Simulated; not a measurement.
The numbers below are computed, except where a source is named.
Species: neutral copernicium. Configuration: [Rn] 5f14 6d10 7s1 7d1 (a chosen configuration; the ground configuration is not known).

Code: a radial shooting solver on a logarithmic mesh with Libxc functionals. Model: Dirac Kohn-Sham, PBEsol, spin-unpolarised, spherical densities, finite nucleus; open shells fill j = l - 1/2 first; Fermi nuclear charge, rms radius 6.07 fm (estimated from 0.836 A^(1/3) + 0.57 fm).

Energy parts (Ry):
part                        energy
total                  -94689.7298
kinetic                135093.5831
electron-nucleus      -262158.2176
Hartree                 33759.3908
exchange-correlation    -1384.4862

Orbitals (lengths in bohr, moments of r in powers of bohr):
| orbital | occ. | eigenvalue (Ry) | <r^4> | small-component weight |
|---|---|---|---|---|
| 1s1/2 | 2 | -14059.04 | 6.260e-08 | 2.06e-01 |
| 2s1/2 | 2 | -2855.972 | 7.498e-06 | 5.08e-02 |
| 2p1/2 | 2 | -2785.622 | 3.888e-06 | 5.15e-02 |
| 2p3/2 | 4 | -1989.276 | 0.00001173 | 3.88e-02 |
| 3s1/2 | 2 | -764.7349 | 0.0002706 | 1.78e-02 |
| 3p1/2 | 2 | -729.5021 | 0.0002173 | 1.80e-02 |
| 3p3/2 | 4 | -537.0987 | 0.0004810 | 1.42e-02 |
| 3d3/2 | 4 | -480.9702 | 0.0002892 | 1.41e-02 |
| 3d5/2 | 6 | -448.0732 | 0.0003534 | 1.33e-02 |
| 4s1/2 | 2 | -218.1254 | 0.005088 | 6.95e-03 |
| 4p1/2 | 2 | -200.7392 | 0.004883 | 6.89e-03 |
| 4p3/2 | 4 | -145.9680 | 0.009665 | 5.43e-03 |
| 4d3/2 | 4 | -118.7026 | 0.009150 | 5.20e-03 |
| 4d5/2 | 6 | -109.8528 | 0.01078 | 4.90e-03 |
| 4f5/2 | 6 | -74.05979 | 0.008823 | 4.55e-03 |
| 4f7/2 | 8 | -71.45780 | 0.009519 | 4.43e-03 |
| 5s1/2 | 2 | -56.50343 | 0.07386 | 2.63e-03 |
| 5p1/2 | 2 | -48.70685 | 0.08043 | 2.53e-03 |
| 5p3/2 | 4 | -33.02775 | 0.1584 | 1.94e-03 |
| 5d3/2 | 4 | -21.62066 | 0.2103 | 1.69e-03 |
| 5d5/2 | 6 | -19.40152 | 0.2503 | 1.58e-03 |
| 5f5/2 | 6 | -5.97916 | 0.5550 | 1.14e-03 |
| 5f7/2 | 8 | -5.51474 | 0.6147 | 1.09e-03 |
| 6s1/2 | 2 | -10.34913 | 1.308 | 7.77e-04 |
| 6p1/2 | 2 | -7.54889 | 1.756 | 6.81e-04 |
| 6p3/2 | 4 | -4.32460 | 4.236 | 4.50e-04 |
| 6d3/2 | 4 | -1.20046 | 16.17 | 2.52e-04 |
| 6d5/2 | 6 | -0.95799 | 22.86 | 2.15e-04 |
| 7s1/2 | 1 | -1.08638 | 58.40 | 1.18e-04 |
| 7p1/2 | 0 | -0.53636 | 153.8 | 7.42e-05 |
| 7p3/2 | 0 | -0.28281 | 634.6 | 3.70e-05 |
| 7d3/2 | 1 | -0.05220 | 22920 | 3.07e-06 |
| 7d5/2 | 0 | -0.05054 | 24650 | 3.00e-06 |

The highest occupied level is 7d3/2 at -0.710 eV. The configuration is held as typed, so some empty levels lie below it. Summed over all electrons, <r^2> = 190.1 bohr^2, which gives a Langevin (diamagnetic) susceptibility term of -151 x 10^-6 cm^3/mol.

Cost: the calculation behind this took 0.26 s (wall time) on one thread (processor not recorded).
